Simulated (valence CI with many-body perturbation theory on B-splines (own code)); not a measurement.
## Questions on Hs92+

Method: relativistic CI+MBPT: six valence electrons over a frozen Dirac-Fock core [Ne], radial functions for each j: 9 s, 9 p, 8 d, 6 f, 3 g, 1 h, with the one-electron correlation potential Σ1 (screened to all orders), the two-electron term Σ2, the three-electron term Σ3, Breit, model QED; selected single and double excitations, second order for the rest, scaled by the run's own slope (own B-spline code, finite nucleus).

The last digits are not significant, and no measured levels were compared; by estimate large intervals hold to a few tenths of a per cent, small ones and those within an open d or f shell to about a per cent. Among the levels kept, up to 1500 cm⁻¹ of a level comes from second order outside the variational space, and about a tenth of that is noise between levels of different J, which matters for small intervals.

Levels are named by their leading jj configuration (3d3/2^4 stands for four electrons in 3d with j = 3/2), which in mixed levels can hold well under half, so a name can repeat and another be missing.

Rates and lifetimes use the calculated energies. Strong lines usually hold to 10 to 20 %, long lifetimes can be off by a factor of two.

Problem. What is the ground level?

Solution. (3s^2 3p1/2^2 3p3/2^2) J=2, composition 67 % 3s²3p⁴ ³P + 33 % 3s²3p⁴ ¹D, g = 1.305.

Problem. How well does LS coupling describe the low levels?

Solution. Among the lowest 20 levels the leading LS term, summed over configurations, holds 45 % on average. For single configurations the figures are 45 % in LS and 100 % in jj coupling. Terms mix most in the J = 2 level at 94.04 Ry, where the leading one holds 23 %.

Problem. What are the static dipole polarisabilities of the lowest levels?

Solution. (3s^2 3p1/2^2 3p3/2^2) J=2 0.000445; (3s^2 3p1/2^2 3p3/2^2) J=0 0.000444 bohr³, of which the core gives 7.42e-06.

Problem. What is the ionisation energy?

Solution. 14626 eV; NIST lists 14600 ± 400 eV (theoretical).

Problem. Where does the other parity begin?

Solution. At (3s^2 3p1/2^2 3p3/2 3d3/2) J=2, 28.42 Ry.

Cost: the run behind this took 7.2 min (wall time) on one thread of Intel Xeon at 2.3 GHz. The host was shared, so the time is rough.
